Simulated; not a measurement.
Reaction (substitution at a C–O bond): `C#CCOC(=O)C=C` + `CCCCO` → `C=CC(=O)OCCCC` + `C#CCO`

Isolated molecules relaxed with PBE0-D4/def2-TZVP; ΔE leaves out vibrations. CCSD(T)/CBS is the MP2 limit (def2-TZVPP, def2-QZVPP) plus CCSD(T) − MP2 in def2-TZVPP, frozen cores. This one scheme is used for every species. Functionals use def2-TZVPP. B3LYP here is the variant with VWN-RPA as its local correlation; programs differ in this. One conformer a species, not always the lowest.

`C#CCOC(=O)C=C`:

Cartesian coordinates in Å:
```
C 2.905 -0.540 -1.566
C 1.868 -1.007 -1.187
C 0.614 -1.587 -0.738
O -0.428 -0.614 -0.658
C -0.504 0.065 0.505
O 0.220 -0.133 1.442
C -1.596 1.058 0.446
C -1.852 1.836 1.488
H 3.827 -0.121 -1.894
H 0.263 -2.330 -1.456
H 0.749 -2.060 0.237
H -2.161 1.114 -0.476
H -1.259 1.748 2.392
H -2.647 2.571 1.465
```

`CCCCO`:

Z-matrix (Å, degrees):
```
C
C 1 1.519
H 1 1.093 2 111.1
H 1 1.094 2 111.1 3 -119.6
H 1 1.092 2 111.6 3 120.2
C 2 1.520 1 112.9 3 59.6
H 2 1.096 1 109.6 3 -178.2
H 2 1.096 1 109.6 3 -62.3
C 6 1.515 2 112.9 1 179.5
H 6 1.096 2 110.1 1 -58.8
H 6 1.099 2 109.3 1 57.8
O 9 1.412 6 113.3 2 177.4
H 9 1.094 6 110.0 2 59.5
H 9 1.100 6 109.8 2 -57.9
H 12 0.961 9 108.2 6 58.9
```

`C=CC(=O)OCCCC`:

```xyz
21

C     0.862    0.336   -3.900
C     0.457    0.768   -2.714
C    -0.291   -0.126   -1.802
O    -0.594   -1.267   -2.039
O    -0.594    0.514   -0.665
C    -1.306   -0.242    0.323
C    -0.372   -1.074    1.178
C     0.726   -0.281    1.875
C     0.214    0.770    2.846
H     1.411    0.976   -4.580
H     0.647   -0.681   -4.211
H     0.652    1.775   -2.365
H    -1.832    0.508    0.914
H    -2.035   -0.881   -0.178
H    -0.991   -1.585    1.925
H     0.069   -1.854    0.552
H     1.369   -0.987    2.410
H     1.361    0.195    1.122
H    -0.445    0.326    3.599
H    -0.347    1.556    2.335
H     1.039    1.254    3.373
```

`C#CCO`:

```xyz
8

C     1.712    0.754   -0.065
C     0.576    0.406    0.102
C    -0.792   -0.062    0.297
O    -1.277   -0.837   -0.777
H     2.716    1.075   -0.217
H    -0.845   -0.614    1.246
H    -1.464    0.795    0.385
H    -0.626   -1.517   -0.972
```

```json
{"level": "PBE-D4", "ΔE (kJ/mol)": "-8.7"}
{"level": "r2SCAN-D4", "ΔE (kJ/mol)": "-8.8"}
{"level": "B3LYP-D4", "ΔE (kJ/mol)": "-9.0"}
{"level": "B2PLYP", "ΔE (kJ/mol)": "-6.2"}
{"level": "PBE", "ΔE (kJ/mol)": "-5.7"}
{"level": "CCSD/def2-TZVPP", "ΔE (kJ/mol)": "-7.9"}
{"level": "SCS-MP2/def2-QZVPP", "ΔE (kJ/mol)": "-7.0"}
{"level": "HF/CBS(def2)", "ΔE (kJ/mol)": "-4.4"}
```

What does CCSD(T)/CBS give? (Estimate.)

The calculation gave: -8.0 kJ/mol. The listed levels differ from it by -0.7, -0.8, -1.0, 1.8, 2.3, 0.1, 1.0, 3.6 kJ/mol.

Largest T1 diagnostic among the species: 0.015.

In def2-TZVPP, CCSD(T) changes the Hartree–Fock value by −3.7 kJ/mol (the triples alone add −0.6 kJ/mol) and MP2 changes it by −3.8 kJ/mol. The D4 term adds −4.3 kJ/mol with B3LYP and −2.7 kJ/mol with PBE0; it sums over pairs of atoms, weighted by their polarisabilities, and B3LYP, whose exchange is more repulsive, gets the larger term.

CCSD(T)/CBS has its own doubt, a few kJ/mol and more with outer-core shells, so smaller differences from it don't rank the levels.

Wall-clock times of runs on species here (8 to 21 atoms): PBE0-D4/def2-TZVPP single point (4 runs), 1.2 to 4.8 s each on 2 to 5 threads, plus one NVIDIA H100 GPU for 2 of the runs; B3LYP-D4/def2-TZVPP single point (4 runs), 1.5 to 6 s each on 2 to 5 threads, plus one NVIDIA H100 GPU for 2 of the runs; r2SCAN-D4/def2-TZVPP single point (4 runs), 2.1 to 7.5 s each on 2 to 5 threads, plus one NVIDIA H100 GPU for 2 of the runs; MP2/def2-QZVPP single point (3 runs), 6.5 to 39 s each on 2 to 5 threads, plus one NVIDIA H100 GPU for 2 of the runs; CCSD(T)/def2-TZVPP single point (4 runs), 8.6 s to 16 min each on 2 to 5 threads, plus one NVIDIA H100 GPU for 2 of the runs; PBE0-D4/def2-TZVP vibrational analysis (2 runs), 42 s to 3.7 min each on 4 threads. They ran on AMD EPYC 7R13 or Arm Neoverse V1. The hosts and some GPUs were shared, so the times are rough. The program was a development build.
